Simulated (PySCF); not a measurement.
Predicted microwave data (PBE0/pcSseg-1 in PySCF (dipole) on a GFN2-xTB geometry, gas phase) for one isomer of C4H8F3NSi:

```
Rotational constants : A = 2516, B = 706.0, C = 667.2 MHz
Dipole components    : |μa| = 2.62 D, |μb| = 2.45 D, |μc| = 0.11 D
Inertial defect      : -159.26 u·Å²
κ                    : -0.96
```

Problem. Which structure is it? (One computed conformer of each.)
A. `[F:1][CH2:2][Si@@H:3]1[CH2:4][C@@H:5]([CH:6]([F:7])[F:8])[NH:9]1` with F1–C2–Si3–C4 -166°, C4–C5–C6–F7 49°, C2–Si3–C4–C5 -120°, Si3–C4–C5–C6 -103°, C4–C5–N9–Si3 -16°, C2–Si3–N9–C5 130°
B. `[F:1]/[C:2](=[CH:3]/[CH2:4][NH:5][SiH3:6])[CH:7]([F:8])[F:9]` with C2–C3–C4–N5 -117°, C3–C4–N5–Si6 -142°, F1–C2–C7–F8 -120°
C. `[CH3:1]/[C:2](=[N:3]\[CH2:4][SiH3:5])[C:6]([F:7])([F:8])[F:9]` with C2–N3–C4–Si5 98°
D. `[CH2:1]=[CH:2][CH2:3][NH:4][SiH2:5][C:6]([F:7])([F:8])[F:9]` with C1–C2–C3–N4 122°, C2–C3–N4–Si5 88°, C3–N4–Si5–C6 180°

Solution. C. It is C/C(=N\C[SiH3])C(F)(F)F, a near-prolate asymmetric top, point group C1. The candidates at the same level (rigid rotor, commonest isotopes):

```csv
SMILES,A (MHz),B (MHz),C (MHz),μa (D),μb (D),μc (D),Δ (u·Å²),point group,rotor
C=CCN[SiH2]C(F)(F)F,3180,565.1,553.3,3.11,0.66,0.23,-139.90,C1,near-prolate asymmetric top
C/C(=N\C[SiH3])C(F)(F)F,2516,706.0,667.2,2.62,2.45,0.11,-159.26,C1,near-prolate asymmetric top
F/C(=C/CN[SiH3])C(F)F,2328,600.6,537.1,0.07,0.14,0.15,-117.63,C1,near-prolate asymmetric top
FC[Si@@H]1C[C@@H](C(F)F)N1,3905,631.2,610.8,0.33,1.67,1.36,-102.73,C1,near-prolate asymmetric top
```

`C=CCN[SiH2]C(F)(F)F` has A 26 % too high; `FC[Si@@H]1C[C@@H](C(F)F)N1` has A 55 % too high; `F/C(=C/CN[SiH3])C(F)F` has C 20 % too low. No structure here is proved a minimum.

Timing: 4 timed runs behind this (PBE0/pcSseg-1 NMR shielding; inputs of 17 atoms) needed 74 s to 2.5 min of wall time each, on one thread of various Arm Neoverse and Intel Xeon processors. The hosts were shared with other jobs.
